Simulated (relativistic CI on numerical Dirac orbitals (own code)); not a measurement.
## Np⁴⁴⁺: sensitivity of the levels to the model

Base calculation: Dirac-Coulomb-Breit CI, KLI orbitals optimised for each configuration, model QED, unscaled Slater integrals.

Configuration list (outside the closed core [Ar] 3d10): 4s2.4p6.4d10.4f3, 4s2.4p6.4d9.4f4, 4s2.4p6.4d10.4f2.5s, 4s2.4p5.4d10.4f4, 4s2.4p6.4d10.4f2.5p, 4s2.4p6.4d10.4f.5s2, 4s.4p6.4d10.4f4, 4s2.4p4.4d10.4f5, 4s2.4p6.4d10.4f.5s.5p, 4s2.4p6.4d10.4f2.5d, 4s2.4p6.4d9.4f3.5s, 4s2.4p6.4d10.4f.5p2, 4s2.4p6.4d10.4f.5s.5d, 4s2.4p6.4d9.4f2.5s2, 4s2.4p6.4d10.4f2.5f, 4s2.4p6.4d9.4f3.5p, 4s2.4p6.4d10.4f.5p.5d, 4p6.4d10.4f5, 4s2.4p6.4d10.4f2.5g, 4s2.4p6.4d10.4f2.6s, 4s2.4p6.4d10.4f.5d2, 4s2.4p5.4d10.4f3.5s, 4s2.4p6.4d10.4f2.6p, 4s2.4p5.4d10.4f2.5s2, 4s2.4p6.4d10.4f2.6d, 4s2.4p6.4d10.4f2.6g, 4s2.4p6.4d10.4f2.7s, 4s.4p6.4d10.4f2.5s2, 4p6.4d10.4f4.5s. Levels of other configurations are missing.

Variants: (1) valence Slater integrals scaled by 0.9; (2) QED terms removed; (3) one mean potential for all configurations. Shifts of the energy above 4s2.4p6.4d10.4f3 4I°_9/2, in cm⁻¹, for the lowest level and the first level of each name with at least 55 % of one term (blank where a level changes its place among those of its configuration and J or its character, or is not in the variant):

| Level | Base | Δ(1) | Δ(2) | Δ(3) |
| --- | --- | --- | --- | --- |
| 4s2.4p6.4d10.4f3 4I°_9/2 | 0 | 0 | 0 | 0 |
| 4s2.4p6.4d10.4f3 4I°_11/2 | 108946 | +1293 | -415 | -163 |
| 4s2.4p6.4d10.4f3 4F°_5/2 | 164995 | -3942 | -410 | -157 |
| 4s2.4p6.4d10.4f3 4G°_7/2 | 194150 | -6166 | -433 | -166 |
| 4s2.4p6.4d10.4f3 4D°_1/2 | 215340 | -8819 | -411 | -158 |
| 4s2.4p6.4d10.4f3 2D°_5/2 | 314111 | -6517 | -828 | -325 |
| 4s2.4p6.4d10.4f3 4D°_7/2 | 316373 | -13522 | -600 | -228 |
| 4s2.4p6.4d10.4f3 2P°_1/2 | 331070 | -8226 | -823 | -322 |
| 4s2.4p6.4d10.4f3 2I°_13/2 | 337350 | -9454 | -825 | -327 |
| 4s2.4p6.4d10.4f3 2L°_17/2 | 344468 | -10204 | -831 | -329 |
| 4s2.4p6.4d10.4f3 2F°_7/2 | 414902 |  | -864 | -334 |

At this charge energies of transitions that change n are usually good to better than 1 %, and those within a shell (Δn = 0) to a few per cent.

Ionisation energy from one configuration of each of the two ions, the ground ones as tabulated or assumed: base 2154.93 eV; valence Slater integrals scaled by 0.9 2154.38 eV. The NIST ASD value (theoretical) is 2140 ± 110 eV.

LS names give the leading component of a level, which can be under half, so a name can repeat, a term be missing and a line seem to break the LS rules.

Cost: 4 timed runs behind this needed 9.8 to 11 s of wall time each, on one thread (processor not recorded).
